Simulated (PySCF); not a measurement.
Species: C₄H₄FO₂ (doublet state).
Geometry (GFN2-xTB, Å), atoms numbered from 1 in this order:
```xyz
11
C4H4FO2 angstrom
O      0.4666    0.9777    1.5911
C      1.3104    0.2844    1.0843
C      1.1457   -0.5040   -0.1507
F      2.2806   -1.1795   -0.4667
C      0.0816   -0.5468   -0.9189
C     -1.2830   -0.0477   -0.9365
O     -1.8633    0.1001    0.3314
H      2.3260    0.1846    1.5000
H     -1.2841    0.9060   -1.4957
H     -1.9263   -0.7461   -1.4860
H     -1.2488    0.5740    0.9217
```

The hyperfine couplings belong to this conformer and change with its torsions.

Identity: `F/C(=[C]/CO)C=O` [radical].

Level of theory: UKS B3LYP, pcH-1 on C F H O, non-relativistic, mean-field spin-orbit, GIAO (PySCF). Isolated species at its GFN2-xTB geometry (one conformer only). Couplings are sensitive to structure, and on GFN2-xTB geometries they can be far from those on DFT ones. The SCF solution wasn't tested for stability.

(1) Predict the first-order ENDOR lines of C5, C3, C2, C6, F4, H9/H10, H8 and H11 under fast tumbling at B = 1214.5 mT (Q band).

(2) Which pairs are centred on the nuclear Larmor frequency, and which on half the coupling?

(3) At what field would the lower line of C3 fall to zero frequency?

Results:

(1) ν± = |νn ± a/2|, one line for each electron-spin manifold; νn = |g_N| × 7.62259 MHz/T × B.

```
nuclei  isotope     g_N  νn (MHz)  a_iso (MHz)  lower line (MHz)  upper line (MHz)
    C5      13C  1.4048     13.01       242.80            108.40            134.41
    C3      13C  1.4048     13.01       -40.30              7.15             33.16
    C2      13C  1.4048     13.01        34.29              4.14             30.15
    C6      13C  1.4048     13.01         8.27              8.87             17.14
    F4      19F  5.2577     48.67       143.89             23.27            120.62
H9/H10       1H  5.5857     51.71        46.31             28.55             74.87
    H8       1H  5.5857     51.71        36.05             33.69             69.73
   H11       1H  5.5857     51.71        -7.26             48.08             55.34
```

The rows for 13C, of low natural abundance, apply to labelled samples.

(2) Centred on νn, since |a| < 2νn: C6, H9/H10, H8 and H11. Centred on |a|/2 and split by 2νn: C5, C3, C2 and F4.

(3) Where νn = |a|/2, that is B = 20.15 MHz/(1.4048 × 7.62259 MHz/T) = 1880 mT, as far as first order holds there.

Means are taken over nuclei equivalent by connectivity, which assumes that they swap fast. The 1H value of +46.3 MHz is a mean of couplings from 25.8 to 66.8 MHz in this one geometry, not an average over conformers.

Timing: the PySCF run behind this (11 atoms in its input) took 47 s on one thread of Arm Neoverse V1, with a peak memory of 0.83 GiB. The host was shared with other jobs.
